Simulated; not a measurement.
`FB([SiH3])[SeH]` + `O=C([SiH3])S` → `O=C([SiH3])S[SiH3]` + `FB[SeH]`  (cleavage of the Si–B bond)

Program: an electronic-structure code. Geometries: PBE0-D4/def2-TZVP. ΔE: electronic, gas phase. CBS: MP2 limit from def2 TZ/QZ plus the TZ coupled-cluster correction, frozen cores. DFT in def2-TZVPP. B3LYP here is the variant with VWN-RPA as its local correlation; programs differ in this. For Se outer-core shells are correlated without core-valence functions, which leaves a few kJ/mol of doubt a bond. Scalar relativity is left out up to krypton. One conformer a species, not always the lowest.

```tsv
level	ΔE (kcal/mol)	difference from CCSD(T)/CBS
PBE-D4	-16.2	3.2
r2SCAN-D4	-18.2	1.2
PBE0-D4	-17.6	1.8
B3LYP-D4	-18.1	1.3
B2PLYP	-18.8	0.6
r2SCAN	-18.0	1.4
PBE0	-17.2	2.2
B3LYP	-17.2	2.2
HF/def2-TZVPP	-20.3	-0.9
CCSD/def2-TZVPP	-18.8	0.6
CCSD(T)/def2-TZVPP	-18.8	0.6
HF/def2-QZVPP	-20.5	-1.1
MP2/def2-QZVPP	-21.6	-2.2
SCS-MP2/def2-QZVPP	-20.9	-1.5
MP2/CBS(def2)	-21.7	-2.3
CCSD/CBS(def2)	-19.3	0.1
CCSD(T)/CBS	-19.4	0
```

Largest T1 diagnostic among the species: 0.017.

From PBE to PBE0 (25 % exact exchange), in def2-TZVPP and without D4, ΔE moves by −1.5 kcal/mol. The D4 term adds −0.9 kcal/mol with B3LYP and −0.5 kcal/mol with PBE0; it sums over pairs of atoms, weighted by their polarisabilities, and B3LYP, whose exchange is more repulsive, gets the larger term.

CCSD(T)/CBS has its own doubt, a few kJ/mol and more with outer-core shells, so smaller differences from it don't rank the levels.

Wall-clock times of runs on species here (5 to 11 atoms): PBE-D4/def2-TZVPP single point (4 runs), 1.4 to 3.4 s each; B3LYP-D4/def2-TZVPP single point (4 runs), 2.1 to 6 s each; PBE0-D4/def2-TZVP relaxation (4 runs), 13 to 39 s each; CCSD(T)/def2-TZVPP single point (4 runs), 20 s to 2.8 min each. They ran on 2 to 4 threads of Arm Neoverse V1 (where recorded). Some hosts were shared with other jobs. The program was a development build.
